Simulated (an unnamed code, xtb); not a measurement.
One start, two levels: ZrHCl3, start shape: seesaw, trans Cl/Cl.

```xyz
5

Zr     0.3475    -0.3088     0.1377
Cl     1.1802     1.4563     1.9956
Cl    -0.4852    -2.0739    -1.7203
Cl     0.2053     1.6735    -1.6819
H     -1.2476    -0.7470     1.2688
```
Charge 0, spin multiplicity 1.

With GFN2-xTB (xtb) the first stationary point (minimum) lies 62.9 kcal/mol below the start; the intended bonds are there, in a shape that is four-coordinate with largest angles of 117° and 117°; point group C3v.

Task: What does PBE-D3(BJ)/def2-TZVP with def2 ECPs, restricted in the unnamed code give from the same start?

Result: The same connectivity: the first stationary point (minimum) lies 73.2 kcal/mol below the start; the intended bonds are there, in a shape that is tetrahedral; point group C3v.
Bonds (Å): Zr1–Cl2 2.328, Zr1–Cl3 2.328, Zr1–Cl4 2.327, Zr1–H5 1.838; angles (°): Cl2–Zr1–Cl3 113.6, Cl2–Zr1–Cl4 113.5, Cl2–Zr1–H5 105.0, Cl3–Zr1–Cl4 113.5, Cl3–Zr1–H5 105.0, Cl4–Zr1–H5 105.1.  Bonds are judged by distance (1.2 times the sum of covalent radii, 1.32 for bridging hydrogen, 1.5 where pieces are held stiffly; atoms across a flat four-ring of two O, N, S or halogen bridges, and doubly bridged s-block atoms, are not joined).
